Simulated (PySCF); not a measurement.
Isomers of C7H11BO and their computed core-level spectra.

Level of theory: delta-SCF UKS SCAN, pcX-2 on the ionised atom, pcseg-1 elsewhere, spin-free X2C (PySCF). Geometries: PBE0-D3(BJ)/def2-SVP; isolated species, one conformer each.

Line lists (1s up to Mg, 2p3/2 beyond; areas count atoms within a level, one atom standing for each set equivalent by bonding):
1. B 1s: 195.36 eV; C 1s: 289.92 (area 1), 290.12 (area 1), 290.22 (area 1), 290.29 (area 1), 290.46 (area 1), 291.14 (area 1), 291.91 (area 1) eV; O 1s: 538.04 eV
2. B 1s: 195.49 eV; C 1s: 290.02 (area 1), 290.05 (area 1), 290.31 (area 1), 290.66 (area 1), 290.74 (area 1), 291.85 (area 1), 292.02 (area 1) eV; O 1s: 538.13 eV
3. B 1s: 195.94 eV; C 1s: 289.55 (area 1), 289.91 (area 1), 290.24 (area 1), 290.29 (area 1), 290.30 (area 1), 290.38 (area 1), 292.47 (area 1) eV; O 1s: 538.62 eV

Structures:
A. `C#C[C@H]1CCCB1OC`
B. `C#CB1CCC[C@H]1OC`
C. `C#C[C@@H]1BCC[C@@H]1OC`

Problem. Which list belongs to which compound?

Solution. 
- 1 = B: another candidate has the same counts of sites, so positions decide. B 1s: 195.36 three-coordinate boron; C 1s: 289.92 sp3 carbon bound to boron, 290.12 alkyne carbon, 290.22 terminal alkyne carbon, 290.29 ring CH2 carbon, 290.46 ring CH2 carbon, 291.14 sp3 carbon bound to oxygen, 291.91 methoxy carbon; O 1s: 538.04 ether oxygen.
- 2 = C: another candidate has the same counts of sites, so positions decide. B 1s: 195.49 three-coordinate boron; C 1s: 290.02 sp3 carbon bound to boron, 290.05 terminal alkyne carbon, 290.31 ring CH2 carbon, 290.66 sp3 carbon bound to boron, 290.74 alkyne carbon, 291.85 sp3 carbon bound to oxygen, 292.02 methoxy carbon; O 1s: 538.13 ether oxygen.
- 3 = A: another candidate has the same counts of sites, so positions decide. B 1s: 195.94 three-coordinate boron; C 1s: 289.55 terminal alkyne carbon, 289.91 sp3 carbon bound to boron, 290.24 alkyne carbon, 290.29 ring CH2 carbon, 290.30 ring CH2 carbon, 290.38 sp3 carbon bound to boron, 292.47 methoxy carbon; O 1s: 538.62 boron-bound oxygen.

6 of these hole states are spin-contaminated (⟨S²⟩ up to 0.96, against 0.75; counted from 0.85) and less certain.

Time and hardware: 3 timed runs behind this (inputs of 20 atoms) took 3.3 to 7 min of wall time each, on one thread of Arm Neoverse N1 or Arm Neoverse V1. The hosts were shared, so the times are rough.
